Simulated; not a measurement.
Consider the cleavage of the Si–Al bond: `[SiH3][Al]1[O][SiH2]1` + `NC(O)=S` → `OC(=S)N[SiH3]` + `[O]1[AlH][SiH2]1`.

Gas-phase electronic energies from the program, PBE0-D4/def2-TZVP geometries. CCSD(T)/CBS is the MP2 limit (def2-TZVPP, def2-QZVPP) plus CCSD(T) − MP2 in def2-TZVPP, frozen cores. DFT in def2-TZVPP. B3LYP here is the variant with VWN-RPA as its local correlation; programs differ in this. Each species was taken in one conformer, which may not be the lowest.

```json
{"level": "PBE-D4", "ΔE (kcal/mol)": "-4.6", "difference from CCSD(T)/CBS": "5.2"}
{"level": "r2SCAN-D4", "ΔE (kcal/mol)": "-7.3", "difference from CCSD(T)/CBS": "2.5"}
{"level": "PBE0-D4", "ΔE (kcal/mol)": "-5.8", "difference from CCSD(T)/CBS": "4.0"}
{"level": "B3LYP-D4", "ΔE (kcal/mol)": "-8.8", "difference from CCSD(T)/CBS": "1.0"}
{"level": "ωB97X-V", "ΔE (kcal/mol)": "-9.0", "difference from CCSD(T)/CBS": "0.8"}
{"level": "ωB97M-V", "ΔE (kcal/mol)": "-10.6", "difference from CCSD(T)/CBS": "-0.8"}
{"level": "B2PLYP", "ΔE (kcal/mol)": "-9.0", "difference from CCSD(T)/CBS": "0.8"}
{"level": "PBE", "ΔE (kcal/mol)": "-3.5", "difference from CCSD(T)/CBS": "6.3"}
{"level": "r2SCAN", "ΔE (kcal/mol)": "-7.1", "difference from CCSD(T)/CBS": "2.7"}
{"level": "PBE0", "ΔE (kcal/mol)": "-4.9", "difference from CCSD(T)/CBS": "4.9"}
{"level": "B3LYP", "ΔE (kcal/mol)": "-7.0", "difference from CCSD(T)/CBS": "2.8"}
{"level": "HF/def2-TZVPP", "ΔE (kcal/mol)": "-10.3", "difference from CCSD(T)/CBS": "-0.5"}
{"level": "MP2/def2-TZVPP", "ΔE (kcal/mol)": "-11.8", "difference from CCSD(T)/CBS": "-2.0"}
{"level": "SCS-MP2/def2-TZVPP", "ΔE (kcal/mol)": "-11.8", "difference from CCSD(T)/CBS": "-2.0"}
{"level": "CCSD/def2-TZVPP", "ΔE (kcal/mol)": "-9.4", "difference from CCSD(T)/CBS": "0.4"}
{"level": "CCSD(T)/def2-TZVPP", "ΔE (kcal/mol)": "-9.4", "difference from CCSD(T)/CBS": "0.4"}
{"level": "HF/def2-QZVPP", "ΔE (kcal/mol)": "-10.7", "difference from CCSD(T)/CBS": "-0.9"}
{"level": "MP2/def2-QZVPP", "ΔE (kcal/mol)": "-12.2", "difference from CCSD(T)/CBS": "-2.4"}
{"level": "SCS-MP2/def2-QZVPP", "ΔE (kcal/mol)": "-12.1", "difference from CCSD(T)/CBS": "-2.3"}
{"level": "HF/CBS(def2)", "ΔE (kcal/mol)": "-10.8", "difference from CCSD(T)/CBS": "-1.0"}
{"level": "MP2/CBS(def2)", "ΔE (kcal/mol)": "-12.2", "difference from CCSD(T)/CBS": "-2.4"}
{"level": "CCSD/CBS(def2)", "ΔE (kcal/mol)": "-9.8", "difference from CCSD(T)/CBS": "0.0"}
{"level": "CCSD(T)/CBS", "ΔE (kcal/mol)": "-9.8", "difference from CCSD(T)/CBS": "0"}
```

Largest T1 diagnostic among the species: 0.016.

From PBE to PBE0 (25 % exact exchange), in def2-TZVPP and without D4, ΔE moves by −1.4 kcal/mol. The D4 term adds −1.8 kcal/mol with B3LYP and −0.9 kcal/mol with PBE0; it sums over pairs of atoms, weighted by their polarisabilities, and B3LYP, whose exchange is more repulsive, gets the larger term.

CCSD(T)/CBS has its own doubt, a few kJ/mol and more with outer-core shells, so smaller differences from it don't rank the levels.

Wall times of runs on species here (6 to 10 atoms): PBE-D4/def2-TZVPP single point (4 runs), 1.6 to 3.7 s each on 2 to 4 threads; B3LYP-D4/def2-TZVPP single point (4 runs), 2.4 to 6.5 s each on 2 to 4 threads; wB97X-V/def2-TZVPP single point (4 runs), 5.5 to 12 s each on 2 to 4 threads; wB97M-V/def2-TZVPP single point (4 runs), 7.5 to 17 s each on 2 to 4 threads; PBE0-D4/def2-TZVP relaxation (4 runs), 12 to 38 s each on 2 to 4 threads; PBE0-D4/def2-TZVP vibrational analysis (3 runs), 44 s to 2.8 min each on 2 threads. The processor was Arm Neoverse V1. The hosts were shared, so the times are rough. The program was a development build.
